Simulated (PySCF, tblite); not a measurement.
Isomers of C6H5F2O2 (doublet state), one GFN2-xTB conformer each. Single-point energies are computed at B3LYP/pcH-1 (PySCF, gas phase, no added dispersion term), electronic only. GFN2-xTB treats the open shell by occupation alone, and not every SCF solution was tested for stability.

Question: Rank them by B3LYP/pcH-1 energy, lowest first (kJ/mol).
A. `[O:1]=[C:2]1[CH:3]=[CH:4][CH:5][C@@H:6]1[O:7][CH:8]([F:9])[F:10]` (doublet state) with C5–C6–O7–C8 173°, C6–O7–C8–F9 176°
B. `[CH2:1][c:2]1[cH:3][cH:4][c:5]([O:6][CH:7]([F:8])[F:9])[o:10]1` (doublet state) with H–C1–C2–C3 180° and 0°, C4–C5–O6–C7 180°, C5–O6–C7–F8 -161°
C. `[CH:1]#[C:2]/[C:3](=[C:4]/[O:5][CH3:6])[O:7][CH:8]([F:9])[F:10]` (doublet state) with C3–C4–O5–C6 22°, C2–C3–O7–C8 -26°, C3–O7–C8–F9 -144°
D. `[CH:1]#[C:2][C@@H:3]1[CH:4][O:5][C@H:6]([F:7])[O:8][C@@H:9]1[F:10]` (doublet state) with C2–C3–C4–O5 -81°, C3–C4–O5–C6 -13°, C4–O5–C6–F7 86°, O5–C6–O8–C9 60°
E. `[CH:1]#[C:2][C:3]1[CH2:4][O:5][C@@H:6]([F:7])[O:8][C@H:9]1[F:10]` (doublet state) with C2–C3–C4–O5 -145°, C3–C4–O5–C6 -50°, C4–O5–C6–F7 -66°, O5–C6–O8–C9 -53°
F. `[O:1]=[C:2]1[C:3]=[CH:4][CH2:5][C@H:6]1[O:7][CH:8]([F:9])[F:10]` (doublet state) with C5–C6–O7–C8 -169°, C6–O7–C8–F9 -178°, O1–C2–C3–C4 172°, C3–C4–C5–C6 8°, C4–C5–C6–O7 -133°, O1–C2–C6–C5 -168°

Answer: A (0.0), B (14.1), F (133.4), E (152.7), D (224.8), C (345.7).

Neighbours under 21 kJ/mol apart (O=C1C=C[CH][C@@H]1OC(F)F and [CH2]c1ccc(OC(F)F)o1; O=C1[C]=CC[C@H]1OC(F)F and C#C[C]1CO[C@@H](F)O[C@H]1F) can change places with a better method, another conformer or zero-point energy. GFN2-xTB itself gives, in the same order: 58.6, 0.0, 189.6, 141.1, 197.0, 334.5. GFN2-xTB puts [CH2]c1ccc(OC(F)F)o1 lowest instead; measured from each level's own lowest isomer, the values differ by up to 58.6 kJ/mol (O=C1C=C[CH][C@@H]1OC(F)F: 58.6 against 0.0).

What happens when harmonic zero-point energies from GFN2-xTB frequencies are added?

| SMILES | ZPE (kJ/mol) | electronic (kJ/mol) | with ZPE (kJ/mol) |
| --- | --- | --- | --- |
| O=C1C=C[CH][C@@H]1OC(F)F | 257.4 | 0.0 | 0.0 |
| [CH2]c1ccc(OC(F)F)o1 | 257.8 | 14.1 | 14.5 |
| O=C1[C]=CC[C@H]1OC(F)F | 258.7 | 133.4 | 134.7 |
| C#C[C]1CO[C@@H](F)O[C@H]1F | 255.3 | 152.7 | 150.6 |
| C#C[C@@H]1[CH]O[C@H](F)O[C@@H]1F | 255.4 | 224.8 | 222.8 |
| C#C/C(=[C]/OC)OC(F)F | 247.0 | 345.7 | 335.2 |

The zero-point energies span 11.7 kJ/mol. The order is unchanged.

Wall-clock times with 15 atoms in the input: PySCF (6 runs), 77 s to 1.9 min each. They ran on one thread of various Arm Neoverse and Intel Xeon processors. Each time covers all that its run computed. The hosts were shared with other jobs, which can slow a run.
